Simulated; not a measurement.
Molecule: C₃H₁₂GeN, charge 1, multiplicity 1. It need not be the lowest isomer of its formula. 
Coordinates optimised at B3LYP-D3(BJ)/def2-TZVP:
```
Ge
C 1 1.9429
H 2 1.0896 1 111.23
H 2 1.0896 3 109.67 1 123.46
H 2 1.0909 3 108.06 4 117.57
C 1 1.9429 2 116.60 3 -46.64
H 6 1.0896 1 111.23 2 169.16
H 6 1.0896 7 109.67 1 123.46
H 6 1.0909 7 108.06 8 117.57
C 1 1.9429 2 116.60 3 169.16
H 10 1.0896 1 111.23 2 -46.64
H 10 1.0896 11 109.67 1 123.46
H 10 1.0909 11 108.06 12 117.57
N 1 2.0731 2 100.75 3 61.26
H 14 1.0194 1 111.59 2 179.67
H 14 1.0194 15 107.27 1 -122.51
H 14 1.0194 15 107.27 16 -114.98
```
Charge +1, spin multiplicity 1.

Basis-set convergence of Hartree-Fock and CCSD(T) correlation energies (hartree) with the program. Correlated levels leave the core frozen unless marked. No spin-orbit coupling. The frozen core is the preceding noble-gas configuration, with the filled d and f shells of earlier blocks. Non-relativistic.

```tsv
basis	functions	E(HF)	E(corr, CCSD(T))
cc-pVDZ	143	-2250.22100	-0.80325
cc-pVTZ	331	-2250.35310	-0.96724
cc-pVQZ	648	-2250.36816	-1.01539
```

Extrapolating the two largest sets (X = 3 and 4) as X^-3: E(corr) = (64·(-1.01539) - 27·(-0.96724))/37 = -1.0505 Eh, an estimate of the basis-set limit. The largest set recovers 96.7 % of it, the smallest 76.5 %.
